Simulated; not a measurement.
Results of a calculation; reference values are marked as such.
Species: the lawrencium ion Lr3+. Configuration: [Rn] 5f14.

Code: a radial shooting solver on a logarithmic mesh with Libxc functionals. Model: scalar-relativistic Kohn-Sham, TASK exchange with Perdew-Wang LDA correlation, spin-polarised, spherical densities, finite nucleus; meta-GGA in the generalised Kohn-Sham scheme; Fermi nuclear charge, rms radius 5.95 fm (estimated from 0.836 A^(1/3) + 0.57 fm).

Energy parts (eV):
| part | energy |
|---|---|
| total | -1020237.80 |
| kinetic | 1268360.54 |
| electron-nucleus | -2643765.53 |
| Hartree | 370870.99 |
| exchange-correlation | -15703.81 |

Orbitals (lengths in bohr, moments of r in powers of bohr; r(max) is where P^2 peaks):
orbital  occ.  eigenvalue (eV)    r(max)      <r^2>
1s          2        -153956.6  0.006492  0.0001869
2s          2        -30195.38   0.04015   0.002749
2p          6        -23922.59   0.03566   0.002643
3s          2        -7927.247    0.1148    0.01770
3p          6        -6225.661    0.1206    0.02002
3d         10        -4998.298   0.09923    0.01688
4s          2        -2175.249    0.2544    0.07986
4p          6        -1620.433    0.2778    0.09667
4d         10        -1150.792    0.2802     0.1043
4f         14        -684.4997    0.2386    0.09733
5s          2        -531.8884    0.5152     0.3225
5p          6        -351.9335    0.5798     0.4210
5d         10        -187.7630    0.6438     0.5638
5f         14         -37.5913    0.7613      1.143
6s          2        -100.2668     1.074      1.547
6p          6         -57.3372     1.311      2.416

The highest occupied level is 5f at -37.591 eV. The density falls to 0.001 e/bohr^3 at r = 3.15 bohr. Summed over all electrons, <r^2> = 45.89 bohr^2, which gives a Langevin (diamagnetic) susceptibility term of -36.3 x 10^-6 cm^3/mol. The electron density at the nucleus is 1.794e+07 e/bohr^3 (large components only). For comparison, the ionisation energy in NIST's Atomic Spectra Database is 43.6 eV (semi-empirical). In exact Kohn-Sham theory the highest level is minus the ionisation energy, but local and semilocal functionals leave it too shallow, through self-interaction and a potential that decays too fast; potentials with the right tail come closer.

Beside tabulated values, note that scalar-relativistic runs lack spin-orbit coupling.

Empty levels of this run are not shown, since the potential may be unsettled where no density lies.

The calculation behind this took 0.41 s of wall time on one thread (processor not recorded).
